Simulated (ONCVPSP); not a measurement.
hydrogen: what ONCVPSP 4.0.1 does with a changed input

Command:

```bash
oncvpspnr.x < H.dat > H.out
```

Input:

```
# ATOM AND REFERENCE CONFIGURATION
# atsym  z   nc   nv     iexc    psfile
  H 1.00    0    1        4      upf
#
#   n    l    f
    1    0    1.00
#
# PSEUDOPOTENTIAL AND OPTIMIZATION
# lmax
    1
#
#   l,   rc,      ep,       ncon, nbas, qcut
    0    5.90    0.00    4    8   10.70
    1    0.75    0.20    5    8   10.70
#
# LOCAL POTENTIAL
# lloc, lpopt,  rc(5),   dvloc0
    4    2    0.65    0.00
#
# VANDERBILT-KLEINMAN-BYLANDER PROJECTORs
# l, nproj, debl
    0    2    3.20
    1    3    0.50
#
# MODEL CORE CHARGE
# icmod, fcfact, rcfact
    0    0.00    0.00
#
# LOG DERIVATIVE ANALYSIS
# epsh1, epsh2, depsh
   -2.00    5.00    0.02
#
# OUTPUT GRID
# rlmax, drl
    6.00    0.01
#
# TEST CONFIGURATIONS
# ncnf
    1
# nvcnf
#   n    l    f
    1
    1    0    0.50
#
```

Output:

```
ONCVPSP  (Optimized Norm-Conservinng Vanderbilt PSeudopotential)
scalar-relativistic version 4.0.1

#   n    l    f        energy (Ha)
    1    0    1.00    -2.3859990E-01

Reference configufation results
  iterations    20
  all-electron total energy (Ha)   -4.58928593D-01

Begin loop to  construct optimized pseudo wave functions
and semi-local pseudopoentials for all angular momenta

   Wellstate for l =  0  n =  9
     eigenvalue =   2.9614
     asymptotic potential =   3.4614
     half-point radius =  9.8740

Calculating optimized projector #   1

 for l=   0

    Fraction of norm inside rc  0.997648
    Optimizing pswf for qcut=  10.70 a_B^-1,  ecut=  57.25 Ha
    Residual kinetic energy error=  9.68D-12 Ha
 ERROR pspot:  first pseudo wave function has node,          program will stop
 ERROR pspot: try changing psp parameters for this l
```

This input was made by a single change from one that runs to its end. What was changed?

The change: rc of l = 0 set to 5.90 bohr. The program stops during the generation: "ERROR pspot: first pseudo wave function has node, program will stop". (oncvpspnr.x prints a scalar-relativistic banner.)

Time and hardware: of two timed runs behind this (1 unconverged or failed), the shorter lasted 0.33 s of wall time and the longer 2.3 s, on one thread (processor not recorded).
